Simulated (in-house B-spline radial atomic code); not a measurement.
Sg⁶⁺. Computed with a B-spline radial atomic code. Model: all-electron spherical atom, spin shells full or empty, radial basis limit, no spin-orbit coupling, Breit or QED, empty-state partial waves extrapolated as (l+1/2)^-4, RPA, G0W0 and static COHSEX of the highest shell as one setting changes (uncorrelated shells keep exact exchange).

Without the two-electron picture change, core correlation of heavy ions comes too large.

Given: element Sg; charge 6; filled core Rn; hamiltonian one-electron scalar X2C; mean-field start HSE06; highest l of empty states 9; nuclear rms radius 5.9666 fm; highest mean-field shell 5f.

Shell: 5f 7 7 (electrons up and down).

| lowest nl shells left uncorrelated | RPA correlation energy (hartree) | G0W0 level (eV) | G0W0 minus most complete (meV) | COHSEX level (eV) | linearised minus solved G0W0 (meV) |
| --- | --- | --- | --- | --- | --- |
| 0 | -9.7656 | -109.65 | 0 | -114.7 | -18.7 |
| 1 | -9.381 | -109.65 | 0 | -114.7 | -18.7 |
| 2 | -9.1354 | -109.65 | 0.2 | -114.7 | -18.7 |
| 3 | -8.4461 | -109.65 | 0.7 | -114.7 | -18.7 |
| 4 | -8.2363 | -109.65 | 2.2 | -114.69 | -18.7 |
| 5 | -7.5779 | -109.65 | 8.3 | -114.69 | -18.7 |
| 6 | -6.4603 | -109.65 | 7.6 | -114.75 | -18.7 |
| 7 | -6.2693 | -109.64 | 12.5 | -114.73 | -18.7 |
| 8 | -5.6863 | -109.62 | 29.4 | -114.69 | -18.6 |
| 9 | -4.6528 | -109.59 | 61.2 | -114.62 | -18.4 |
| 10 | -3.1636 | -109.55 | 100.1 | -114.45 | -18.3 |
| 11 | ? | ? | ? | ? | ? |
| 12 | -2.5229 | -109.54 | 112.4 | -114.38 | -18.3 |
| 13 | ? | ? | ? | ? | ? |
| 14 | -1.4609 | -110.25 | -598.4 | -115.12 | -22.6 |
| 15 | -0.85057 | -110.73 | -1077.9 | -114.69 | -18.2 |

(1) What follows for lowest nl shells left uncorrelated = 13?

(2) What follows for lowest nl shells left uncorrelated = 11?

Answers

(1) RPA correlation energy -1.6371 hartree; G0W0 level -110.17 eV; G0W0 minus most complete -517.1 meV; COHSEX level -115.19 eV; linearised minus solved G0W0 -21.9 meV.

(2) RPA correlation energy -3.0125 hartree; G0W0 level -109.54 eV; G0W0 minus most complete 112.8 meV; COHSEX level -114.43 eV; linearised minus solved G0W0 -18.2 meV.

Run times: 16 timed runs behind this took 3.1 to 12 s of wall time each (median 7.6 s), on one thread of Arm Neoverse N1. The hosts were shared with other jobs, which can slow a run.
